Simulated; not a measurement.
Exchange energies: the exact (Fock) value of the Kohn-Sham orbitals and density-functional approximations, as 100 (|E| - |E exact|)/|E exact|, negative where the magnitude is too small. Species: Rg [Rn] 5f14 6d10 7s1; As [Ar] 3d10 4s2 4p3; Bi4+ [Xe] 4f14 5d10 6s1; Pd [Kr] 4d10. All-electron calculation, non-relativistic Kohn-Sham, PBE, spin-polarised, spherical densities, point nucleus. Program: a radial shooting solver on a logarithmic mesh with Libxc functionals. Every spin shell is full or empty, so the densities are truly spherical. Functionals are evaluated on that one density, not self-consistently.

\begin{tabular}{lrrrr}
functional & Rg & As & Bi4+ & Pd \\ \hline
exact (hartree) & -586.915 & -81.3857 & -365.116 & -138.957 \\
LDA & -3.29 & -5.61 & -3.77 & -4.95 \\
B88 & +0.02 & +0.19 & +0.04 & +0.09 \\
revPBE & -0.29 & -0.09 & -0.28 & -0.22 \\
PW86 & -0.52 & +0.22 & -0.43 & -0.08 \\
OPTX & +2.24 & +0.92 & +1.92 & +1.21 \\
WC & -0.56 & -0.89 & -0.64 & -0.83 \\
SOGGA & -1.60 & -2.50 & -1.81 & -2.28 \\
B86b & -0.05 & +0.20 & -0.03 & +0.07 \\
TPSS & -0.52 & +0.05 & -0.46 & -0.19 \\
revTPSS & -0.90 & -0.67 & -0.92 & -0.84 \\
r2SCAN & -0.27 & +0.07 & -0.20 & -0.04 \\
MS2 & -0.71 & -0.30 & -0.69 & -0.50 \\
MVS & +0.01 & +0.11 & +0.07 & +0.11 \\
\end{tabular}

Time and hardware: 4 timed runs behind this took 0.15 to 0.26 s of wall time each, on one thread (processor not recorded).
